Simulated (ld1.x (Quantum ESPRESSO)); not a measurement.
**PBE ultrasoft dataset for Tl, scalar-relativistic all-electron reference.**

ld1.x (Quantum ESPRESSO) 7.5 was run on this input:

```
&input
   title='Tl', zed=81., rel=1, dft='PBE', iswitch=3,
   config='[Xe] 4f14 5d10 6s1.5 6p0',
   nld=3, rlderiv=2.55, eminld=-4.0, emaxld=5.0, deld=0.02
 /
 &inputp
   pseudotype=3, tm=.true., lloc=-1, rcloc=1.95,
   nlcc=.true., new_core_ps=.true., rcore=1.15,
   which_augfun='PSQ', rmatch_augfun_nc=.true.,
   file_pseudopw='Tl.UPF', file_wfcaegen='ae.wfc', file_wfcncgen='nc.wfc', file_beta='beta', file_chi='chi', file_wfcusgen='us.wfc'
 /
6
6S  1  0   1.50   0.00  1.80  2.00  0.0
6S  1  0   0.00   3.00  1.80  2.00  0.0
6P  2  1   0.00   0.00  1.80  2.35  0.0
6P  2  1   0.00   1.40  1.80  2.35  0.0
5D  3  2  10.00   0.00  1.45  2.00  0.0
5D  3  2   0.00  -1.20  1.45  2.00  0.0
 &test
   configts(1)='5d10 6s1.5 6p0'
 /
```

Command:

```bash
ld1.x < Tl.in > Tl.out
```

Output (shortened: banner, matrices, multipoles, cross overlaps and the repeated all-electron block are left out):

```
[... start of the log left out ...]
     s(4D/4D) =  1.000000  <r> =   0.4398  <r2> =    0.2232  r(max) =   0.3938
     s(4F/4F) =  1.000000  <r> =   0.4677  <r2> =    0.2629  r(max) =   0.3563
     s(5D/5D) =  1.000000  <r> =   1.3722  <r2> =    2.2000  r(max) =   1.1113
     s(6S/6S) =  1.000000  <r> =   2.3271  <r2> =    6.1043  r(max) =   2.0250
     s(6P/6P) =  1.000000  <r> =   3.0632  <r2> =   10.6271  r(max) =   2.6001

     ------------------------ End of All-electron run ------------------------

     --------------------- Generating US pseudopotential ---------------------

      Generating local potential from pseudized AE potential:
      Matching radius rcloc =   1.9500

      Local pseudo, rcloc= 1.926 Estimated cut-off energy=     6.47 Ry

      Computing core charge for nlcc:

       r > 1.15 : true rho core
      Core charge pseudized with two Bessel functions
      Integrated core pseudo-charge :  17.02
      Wfc-us  6S rcutus= 2.025  Estimated cut-off energy=    10.84 Ry
      Wfc-us  6S rcutus= 2.025  Estimated cut-off energy=    19.03 Ry
      Wfc-us  6P rcutus= 2.353  Estimated cut-off energy=    13.17 Ry
      Wfc-us  6P rcutus= 2.353  Estimated cut-off energy=    17.31 Ry
      Wfc-us  5D rcutus= 2.025  Estimated cut-off energy=    29.15 Ry
      Wfc-us  5D rcutus= 2.025  Estimated cut-off energy=    40.89 Ry

     Q pseudized with Bessel functions
     Expected ecutrho=     192.1793 due to l1=  2   l2=  2

 %%%%%%%%%%%%%%%%%%%%%%%%%%%%%%%%%%%%%%%%%%%%%%%%%%%%%%%%%%%%%%%%%%%%%%%%%%%%%%
     Error in routine chargeps (1):
     negative rho
 %%%%%%%%%%%%%%%%%%%%%%%%%%%%%%%%%%%%%%%%%%%%%%%%%%%%%%%%%%%%%%%%%%%%%%%%%%%%%%

     stopping ...
```

The run stopped because the spherical valence density built from the smooth waves and the augmentation charge turned negative at some radius.

The run took about 0.17 s on one core of a shared server CPU.
